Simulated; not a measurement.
Species: CH₄O₃S, SMILES `CS(=O)(=O)O` (O–S–O–H torsion 138°) (charge 0, multiplicity 1).

Task: Give a relaxed geometry from PBE0-D3(BJ)/def2-TZVP.

Result: Several could match; the one computed here: the end point of this relaxation, one of several conformers (outside a Z-matrix the atoms follow the SMILES, hydrogens last).
Cartesian coordinates (Å) in one orientation:
```xyz
9

C      1.099     0.098    -0.117
S     -0.541    -0.456     0.202
O     -0.564    -1.089     1.474
O     -1.060    -1.102    -0.964
O     -1.315     0.932     0.354
H      1.424     0.717     0.718
H      1.115     0.654    -1.052
H      1.720    -0.794    -0.192
H     -1.879     1.041    -0.424
```
